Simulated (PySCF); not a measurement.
Species: Zr(NCS)Cl3, CCl₃NSZr (singlet state).
Geometry (PBE0-D3(BJ)/def2-SVP, Å), atoms numbered from 1 in this order:
```
atom  x, y, z in Å
Zr1    0.1607   -0.0900   -1.1047
N2    -0.1390   -0.0084    0.8866
C3    -0.2736    0.0910    2.0840
S4    -0.4424    0.2205    3.6340
Cl5    2.4551   -0.0826   -1.5153
Cl6   -0.8345    1.7726   -2.0740
Cl7   -0.8344   -2.0051   -1.9792
```

Mayer bond orders were computed from the PBE0/pcSseg-1 (def2-TZVP on Zr) density (PySCF). Isolated species at its PBE0-D3(BJ)/def2-SVP geometry, gas phase. Atoms past krypton carry effective core potentials; spin–orbit coupling is left out.

The orders 0.84, 1.14, 1.82, 1.98 belong to the bonds Zr1–N2, Zr1–Cl5, N2–C3, C3–S4, in another order. Match them.

Zr1–N2 0.84; Zr1–Cl5 1.14; C3–S4 1.82; N2–C3 1.98.

Set the orders of all bonds between heavy atoms beside their lengths and the difference of the Mulliken charges at their ends.

```csv
bond,Mayer order,length (Å),q(first) − q(second) (e)
N2–C3,1.976,1.209,-0.949
C3–S4,1.824,1.565,+0.194
Zr1–Cl6,1.148,2.324,+1.523
Zr1–Cl7,1.141,2.329,+1.527
Zr1–Cl5,1.140,2.331,+1.529
Zr1–N2,0.841,2.015,+1.936
```

The Mayer order sums products of elements of PS (density times overlap matrix) between the two atoms' basis functions, so it depends on the basis set.

These values come from a run that also computed NMR shieldings. The run took 35 s of wall time (grids of density and orbitals included) on an AMD EPYC 7B13 with one thread, shared host with 32 logical CPUs at a one-minute load of 19, and the process peaked at 1.1 GiB of memory.
